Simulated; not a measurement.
Reactions of `[AlH2][CH2][SiH3]`.

Isolated molecules relaxed with PBE0-D4/def2-TZVP; ΔE leaves out vibrations. CBS: MP2 limit from def2 TZ/QZ plus the TZ coupled-cluster correction, frozen cores. This one scheme is used for every species. For As outer-core shells are correlated without core-valence functions, which leaves a few kJ/mol of doubt a bond. Scalar relativity is left out up to krypton. One conformer a species, not always the lowest. Close contacts that the SMILES don't draw, and that count in the energies: S···Al 2.50 Å in `[AlH2][O]CS[SiH3]`.

Q: Order these by ΔE at CCSD(T)/CBS, lowest first. (Best estimate.)
A. `[AlH2][CH2][SiH3]` + tert-butanol → `CC(C)(C)[O][AlH2]` + `C[SiH3]`
B. `[AlH2][CH2][SiH3]` + `NN` → `NN[SiH3]` + `[CH3][AlH2]`
C. `[AlH2][CH2][SiH3]` + `NB(O)O` → `NB(O)O[SiH3]` + `[CH3][AlH2]`
D. `[AlH2][CH2][SiH3]` + `C=C=C=N` → `C=C=C=[N][AlH2]` + `C[SiH3]`
E. `[AlH2][CH2][SiH3]` + `[SiH3]C[AsH2]` → `[SiH3]C[AsH][SiH3]` + `[CH3][AlH2]`
F. `[AlH2][CH2][SiH3]` + `O[SiH2]S` → `O[SiH2]SC[SiH3]` + `[AlH3]`
G. `[AlH2][CH2][SiH3]` + `FCCl` → `FC(Cl)C[SiH3]` + `[AlH3]`
H. `[AlH2][CH2][SiH3]` + `OCS[SiH3]` → `[AlH2][O]CS[SiH3]` + `C[SiH3]`

A: H (-1.56 eV), A (-1.32 eV), D (-1.08 eV), C (-0.82 eV), B (-0.29 eV), E (-0.17 eV), G (+0.43 eV), F (+0.82 eV).

Largest T1 diagnostic: 0.016, for `C=C=C=[N][AlH2]`.

Wall-clock times of runs on species here: PBE0-D4/def2-TZVP vibrational analysis (14 runs), 6 s to 3.5 min each. They ran on 2 to 4 threads of various AMD EPYC, Arm Neoverse and Intel Xeon processors (where recorded). Some shared hosts; development build.
